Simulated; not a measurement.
Input (CCSD(T)/def2-SVPD):

Input:
```yaml
crystal:
  periodic: [false, false, false]
  atoms:
    - {symbol: Bi, position_ang: [-0.00000000, -0.00000000, -0.77392244]}
    - {symbol: Br, position_ang: [0.00000000, 0.00000000, 1.83530178]}
basis:
  gaussian:
    orbitals: def2-SVPD
magnetization: {spin_polarized: true, initial_magnetization: 2}
correlation: {method: ccsd_t, electrons: outside_noble_gas}
output: {forces: true}
```

End of the output:

```
cycle   3  -5.30742118 eV  change   -2.1e-3 eV  update   2.3e-3
cycle   4  -5.30798740 eV  change   -5.7e-4 eV  update   7.8e-4
cycle   5  -5.30801476 eV  change   -2.7e-5 eV  update   3.7e-4
cycle   6  -5.30810322 eV  change   -8.8e-5 eV  update   1.7e-4
cycle   7  -5.30811385 eV  change   -1.1e-5 eV  update   5.4e-5
cycle   8  -5.30811359 eV  change    2.6e-7 eV  update   1.4e-5
cycle   9  -5.30811436 eV  change   -7.7e-7 eV  update   4.5e-6
cycle  10  -5.30811431 eV  change    4.6e-8 eV  update   1.7e-6
cycle  11  -5.30811442 eV  change   -1.1e-7 eV  update   6.7e-7
perturbative correction -0.16234682 eV, -0.0059661357 hartree
the calculation of the forces begins
Total energy: -75808.85313324 eV, -2785.9239675605 hartree
Atom 0 at    -0.000000    -0.000000    -0.773922 Å, force     0.000000    -0.000000    -0.593273 eV/Å
Atom 1 at     0.000000     0.000000     1.835302 Å, force     0.000000     0.000000     0.593273 eV/Å
Dipole moment:     0.000000     0.000000    -0.631751 e Å
```
